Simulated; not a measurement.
Polarisability of the actinium ion Ac+, [Rn] 7s2, at imaginary frequency. Calculated with a radial shooting solver on a logarithmic mesh with Libxc functionals: scalar-relativistic Kohn-Sham, LDA (Slater exchange, Perdew-Wang correlation), spin-polarised, spherical densities, finite nucleus; Fermi nuclear charge, rms radius 5.6697 fm. Response by self-consistent Sternheimer equations with the Hartree and adiabatic LDA kernel, the relativistic mass of each level held fixed and spin-orbit coupling left out.

| w (hartree) | alpha1(iw) (bohr^3) | alpha2(iw) (bohr^5) |
|---|---|---|
| 0.00266 | 95.83 | 2747 |
| 0.0143 | 95.21 | 2599 |
| 0.0360 | 91.89 | 2055 |
| 0.0697 | 82.69 | 1396 |
| 0.118 | 66.44 | 960.5 |
| 0.186 | 47.33 | 682.4 |
| 0.280 | 31.25 | 469.5 |
| 0.413 | 20.21 | 302.3 |
| 0.605 | 13.09 | 182.1 |
| 0.892 | 8.308 | 103.0 |
| 1.35 | 4.964 | 54.06 |
| 2.12 | 2.709 | 25.42 |
| 3.59 | 1.297 | 10.08 |
| 6.94 | 0.4803 | 3.022 |
| 17.5 | 0.1095 | 0.5200 |

Static values: alpha1 = 95.85 bohr^3 (14.20 angstrom^3; uncoupled 167.3), alpha2 = 2753 bohr^5, alpha3 = 30820 bohr^7. C6 = 1350, C8 = 122400, triple-dipole C9 = 90760 atomic units. One-pole (London) frequency 4 C6 / (3 alpha1^2) = 0.196 hartree, against 0.348 for minus the highest occupied eigenvalue.

Run time: the calculation behind this needed 1.8 s on one thread (processor not recorded).
